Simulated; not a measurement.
A set of 12 reactions (group exchange), with CCSD(T)/CBS values in kJ/mol:

| reaction | ΔE |
| --- | --- |
| `C/N=C\[SiH2]S` + `ClBCCl` → `S[SiH2]BCCl` + `C/N=C/Cl` | 122.1 |
| `CB(N)[SiH2]O` + `C#CC[SiH3]` → `C#CC[SiH2]C` + `NB[SiH2]O` | -2.3 |
| `[GeH3][SiH2][GeH3]` + `C#C` → `C#C[SiH2][GeH3]` + GeH₄ | -12.0 |
| `C[NH][Al]([CH3])[SiH3]` + SiH₄ → `[CH3][Al]([SiH3])[SiH3]` + CH₃NH₂ | 96.1 |
| `BO[SiH]([SiH3])Cl` + `C=O` → `O=C[SiH]([SiH3])Cl` + `BO` | 102.8 |
| `C#CCBCC` + `NCCS` → `CCBCN` + `C#CCCS` | 15.4 |
| `[F][GeH2][CH2]Cl` + CH₄ → `[CH3][GeH2][CH2]Cl` + H–F | 65.2 |
| `[CH3][AlH][GeH3]` + `C#C` → `C#[C][AlH][GeH3]` + CH₄ | -71.3 |
| `B[Si](C)(F)Cl` + `[SiH3][GeH3]` → `C[SiH2][GeH3]` + `B[SiH](F)Cl` | 15.7 |
| `C#COC=O` + `[CH3][GeH2][F]` → `[CH3][GeH]([F])[CH]=O` + `C#CO` | 31.3 |
| `C=[CH][AlH][NH2]` + `Cl[SiH]1[SiH2]S1` → `[NH2][AlH][SiH]1[SiH2]S1` + `C=CCl` | 124.0 |
| `[CH3][GeH2][C]#N` + `c1ccncc1` → `N#Cc1cccnc1` + `[CH3][GeH3]` | 40.8 |

Isolated molecules relaxed with PBE0-D4/def2-TZVP; ΔE leaves out vibrations. CBS: MP2 limit from def2 TZ/QZ plus the TZ coupled-cluster correction, frozen cores. This one scheme is used for every species. Double bonds are as drawn, so ΔE can hold a change between cis and trans. DFT in def2-TZVPP. For Ge outer-core shells are correlated without core-valence functions, which leaves a few kJ/mol of doubt a bond. Scalar relativity is left out up to krypton. Each species was taken in one conformer, which may not be the lowest. Close contacts that the SMILES don't draw, and that count in the energies: Cl···B 2.14 Å in `S[SiH2]BCCl`.

Task: Give the mean, mean absolute and largest difference (level minus CCSD(T)/CBS, kJ/mol) for: r2SCAN-D4, PBE0-D4, ωB97X-V, ωB97M-V, B2PLYP, PBE, r2SCAN, PBE0, HF/def2-TZVPP, CCSD/def2-TZVPP, CCSD(T)/def2-TZVPP, MP2/def2-QZVPP, SCS-MP2/def2-QZVPP, MP2/CBS(def2). (An estimate is asked.)

Result: Computed: 
```
             level  mean  mean absolute  largest
         r2SCAN-D4  -1.0            6.0     14.0
           PBE0-D4  -4.2            6.9    -15.1
           ωB97X-V   0.4            3.3     13.6
           ωB97M-V   1.5            3.1     10.0
            B2PLYP   1.3            3.8     15.5
               PBE  -5.9           10.0    -22.3
            r2SCAN  -0.9            6.1     15.3
              PBE0  -4.0            7.0    -16.4
     HF/def2-TZVPP   6.7           11.5     30.6
   CCSD/def2-TZVPP   1.3            2.0      5.1
CCSD(T)/def2-TZVPP   0.2            1.4     -3.5
    MP2/def2-QZVPP   1.4            3.4     10.1
SCS-MP2/def2-QZVPP   2.2            4.9     10.0
     MP2/CBS(def2)   1.2            3.3      9.2
```

The largest T1 diagnostic in the set is 0.016, for `C#COC=O` (customary mark 0.02).

CCSD(T)/CBS is a level of theory with its own doubt, and the functionals carry their triple-zeta basis error, so these figures describe this set and don't rank the functionals.

Wall times of runs on species here (2 to 15 atoms): PBE0-D4/def2-TZVPP single point (46 runs), 0.15 to 16 s each on 2 to 4 threads, plus one NVIDIA H100 GPU for 2 of the runs; B97M-V/def2-TZVPP single point (32 runs), 0.45 to 21 s each on 2 to 4 threads, plus one NVIDIA H100 GPU for 2 of the runs; wB97M-V/def2-TZVPP single point (46 runs), 0.55 to 45 s each on 2 to 4 threads, plus one NVIDIA H100 GPU for 2 of the runs; CCSD(T)/def2-QZVPP single point (10 runs), 0.75 to 41 s each on 2 to 4 threads, plus one NVIDIA H100 GPU for one of the runs; PBE0-D4/def2-TZVP relaxation (46 runs), 0.76 s to 3.4 min each on 2 to 4 threads, plus one NVIDIA H100 GPU for 2 of the runs; PBE0-D4/def2-TZVP vibrational analysis (31 runs), 1.2 s to 4.5 min each on 2 to 4 threads, plus one NVIDIA H100 GPU for 2 of the runs. They ran on various AMD EPYC, Arm Neoverse and Intel Xeon processors (where recorded). Some hosts and some GPUs were shared, and the program was a development build.
